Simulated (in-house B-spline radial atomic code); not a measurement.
RPA and G0W0 on CAM-B3LYP: Po⁶⁺

Configuration [Xe] 4f14 5d10, mean-field start CAM-B3LYP. Computed with a B-spline radial code for spherical atoms: all electrons, scalar-relativistic (spin-free one-electron X2C), finite nucleus, each spin shell either full or empty, empty states to l = 9 with an (l + 1/2)⁻⁴ tail; G0W0 by contour deformation at full frequency.

Without the two-electron picture change, the correlation of inner shells comes somewhat too large for so heavy an element.

Command:
```bash
python run_gw.py task.json out
```
Settings (radii: box in bohr, nucleus in fm):
```
Z                        84
electrons                78
configuration            [Xe] 4f14 5d10
hamiltonian              x2c
method                   camb3lyp
lmax                     9
rms_radius               5.5628
spin_polarised           False
box_radius               9.29
intervals                66
```

Time taken, with all properties: 7.6 s on 1 thread of Arm Neoverse N1, with other jobs on the host.

Energies (hartree):

```json
{"term": "mean-field total", "value": "-22191.14742"}
{"term": "Hartree-Fock functional on these orbitals", "value": "-22183.93879"}
{"term": "direct second order", "value": "-7.8272"}
{"term": "second-order exchange", "value": "1.9441"}
{"term": "SOSEX correction", "value": "1.8509"}
```

Question: What is the RPA correlation energy, and what remains with SOSEX?

Answer: RPA gives -7.0057 hartree (-2.44 eV per electron); RPA + SOSEX gives -5.1547, and the second-order doubles -5.8831 hartree (no singles). SOSEX takes back 26 % of the RPA value.

Quasi-particle levels (eV):

```json
{"level": "5d", "occupied": "yes", "mean field": "-105.14", "Σx - vxc": "-5.60", "Σc": "?", "QP weight": "?", "G0W0": "?"}
{"level": "6s", "occupied": "no", "mean field": "-74.57", "Σx - vxc": "5.57", "Σc": "-2.46", "QP weight": "0.980", "G0W0": "-71.47"}
```

G0W0 = mean field + (Σx - vxc) + Σc, with Σc (partial-wave tail included) taken at the quasi-particle energy. Only the outer levels were computed. Levels of low weight are left out.

Question: Where does G0W0 put 5d?

Answer: At -111.21 eV, with Σc = -0.46 eV and a quasi-particle weight of 0.968. The tabulated removal energy is 108 ± 2 eV (NIST, tabulated theory); the calculation leaves out spin-orbit coupling, Breit and QED terms, and what these don't explain is the method's own error.
